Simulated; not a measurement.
The gadolinium ion Gd2+, 62 electrons, occupied as [Kr] 4d10 4f7 5s2 5p5.75 5d1 6s0.25 (fractional occupations, a model configuration). All-electron calculation, scalar-relativistic Kohn-Sham, BLYP, spin-polarised, spherical densities, finite nucleus; open shells are filled with parallel spins first (spin-orbit coupling, left out, can overturn this in heavy ions); Fermi nuclear charge, rms radius 5.1569 fm. Program: a radial shooting solver on a logarithmic mesh with Libxc functionals.

Local quantities along the radius. ELF = 1/(1 + alpha^2) is the electron localisation function; alpha = (tau - tau_W)/tau_unif compares the Pauli kinetic energy density with that of the uniform gas (summed over spins); 4 pi r^2 rho is in e/bohr; s = |grad rho|/(2 (3 pi^2)^(1/3) rho^(4/3)) is the reduced gradient; r v_xc is r times the local exchange-correlation potential of spin up (hartree bohr). tau is taken from the large components.

| r (bohr) | ELF | alpha | 4 pi r^2 rho | s | r v_xc |
|---|---|---|---|---|---|
| 0.002247 | 0.999 | 0.02823 | 14.71 | 0.6100 | -0.1780 |
| 0.002616 | 0.999 | 0.03012 | 18.36 | 0.5878 | -0.1951 |
| 0.003046 | 0.999 | 0.03259 | 22.73 | 0.5710 | -0.2143 |
| 0.003545 | 0.999 | 0.03581 | 27.88 | 0.5592 | -0.2356 |
| 0.004128 | 0.998 | 0.04005 | 33.84 | 0.5522 | -0.2589 |
| 0.004805 | 0.998 | 0.04568 | 40.59 | 0.5500 | -0.2843 |
| 0.005594 | 0.997 | 0.05328 | 47.99 | 0.5525 | -0.3115 |
| 0.006512 | 0.996 | 0.06374 | 55.83 | 0.5600 | -0.3401 |
| 0.007581 | 0.994 | 0.07845 | 63.74 | 0.5725 | -0.3696 |
| 0.008755 | 0.990 | 0.09835 | 70.86 | 0.5893 | -0.3979 |
| 0.01019 | 0.984 | 0.1291 | 77.39 | 0.6121 | -0.4271 |
| 0.01187 | 0.970 | 0.1761 | 82.29 | 0.6399 | -0.4547 |
| 0.01381 | 0.942 | 0.2492 | 85.01 | 0.6709 | -0.4796 |
| 0.01608 | 0.883 | 0.3648 | 85.27 | 0.7012 | -0.5008 |
| 0.01872 | 0.771 | 0.5450 | 83.28 | 0.7219 | -0.5179 |
| 0.02179 | 0.605 | 0.8077 | 79.90 | 0.7176 | -0.5313 |
| 0.02537 | 0.440 | 1.129 | 76.65 | 0.6682 | -0.5432 |
| 0.02954 | 0.342 | 1.387 | 75.43 | 0.5644 | -0.5579 |
| 0.03439 | 0.333 | 1.414 | 77.99 | 0.4315 | -0.5859 |
| 0.04003 | 0.411 | 1.196 | 85.00 | 0.3247 | -0.6402 |
| 0.04623 | 0.540 | 0.9224 | 94.78 | 0.2817 | -0.7118 |
| 0.05382 | 0.669 | 0.7031 | 105.5 | 0.2951 | -0.7884 |
| 0.06266 | 0.738 | 0.5964 | 112.6 | 0.3473 | -0.8501 |
| 0.07294 | 0.732 | 0.6054 | 112.5 | 0.4167 | -0.8892 |
| 0.08492 | 0.639 | 0.7512 | 105.0 | 0.4785 | -0.9039 |
| 0.09886 | 0.474 | 1.054 | 94.02 | 0.4904 | -0.9011 |
| 0.1151 | 0.350 | 1.363 | 86.07 | 0.4081 | -0.9015 |
| 0.134 | 0.367 | 1.315 | 86.22 | 0.2754 | -0.9483 |
| 0.156 | 0.516 | 0.9688 | 93.43 | 0.2153 | -1.059 |
| 0.1816 | 0.677 | 0.6900 | 99.91 | 0.2602 | -1.165 |
| 0.2097 | 0.744 | 0.5873 | 96.98 | 0.3633 | -1.213 |
| 0.2441 | 0.693 | 0.6650 | 81.57 | 0.5027 | -1.196 |
| 0.2842 | 0.469 | 1.063 | 60.38 | 0.6100 | -1.126 |
| 0.3309 | 0.245 | 1.754 | 45.08 | 0.5140 | -1.054 |
| 0.3852 | 0.281 | 1.600 | 42.00 | 0.2413 | -1.101 |
| 0.4484 | 0.540 | 0.9227 | 46.89 | 0.1663 | -1.282 |
| 0.522 | 0.713 | 0.6352 | 49.89 | 0.2636 | -1.396 |
| 0.6077 | 0.722 | 0.6204 | 45.10 | 0.4050 | -1.415 |
| 0.7075 | 0.616 | 0.7893 | 34.49 | 0.5454 | -1.359 |
| 0.8236 | 0.438 | 1.134 | 23.78 | 0.6331 | -1.268 |
| 0.9588 | 0.329 | 1.429 | 16.65 | 0.6018 | -1.194 |
| 1.107 | 0.372 | 1.300 | 13.08 | 0.5192 | -1.168 |
| 1.289 | 0.521 | 0.9584 | 10.77 | 0.5197 | -1.162 |
| 1.501 | 0.627 | 0.7709 | 8.457 | 0.6341 | -1.129 |
| 1.747 | 0.616 | 0.7891 | 5.901 | 0.8317 | -1.052 |
| 2.034 | 0.490 | 1.021 | 3.593 | 1.102 | -0.9429 |
| 2.368 | 0.298 | 1.535 | 1.941 | 1.437 | -0.8270 |
| 2.756 | 0.156 | 2.324 | 0.9720 | 1.808 | -0.7250 |
| 3.209 | 0.097 | 3.056 | 0.4743 | 2.203 | -0.6386 |
| 3.736 | 0.076 | 3.491 | 0.2277 | 2.766 | -0.5431 |
| 4.349 | 0.058 | 4.013 | 0.1017 | 3.810 | -0.4382 |
| 5.022 | 0.035 | 5.213 | 0.04109 | 5.683 | -0.3545 |
| 5.847 | 0.014 | 8.404 | 0.01263 | 9.539 | -0.2872 |
| 6.807 | 0.003 | 17.12 | 0.002905 | 17.72 | -0.2312 |
| 7.924 | 0.000 | 45.06 | 0.0004722 | 36.84 | -0.1821 |

On this mesh the ELF has minima near r = 0.034, 0.12, 0.33, 0.96 bohr, which separate the shells, and maxima near 0.063 (0.74), 0.21 (0.74), 0.61 (0.72), 1.5 (0.63).

Time and hardware: the run behind this took 0.37 s on one thread of Arm Neoverse N1. The host was shared, so the time is rough.
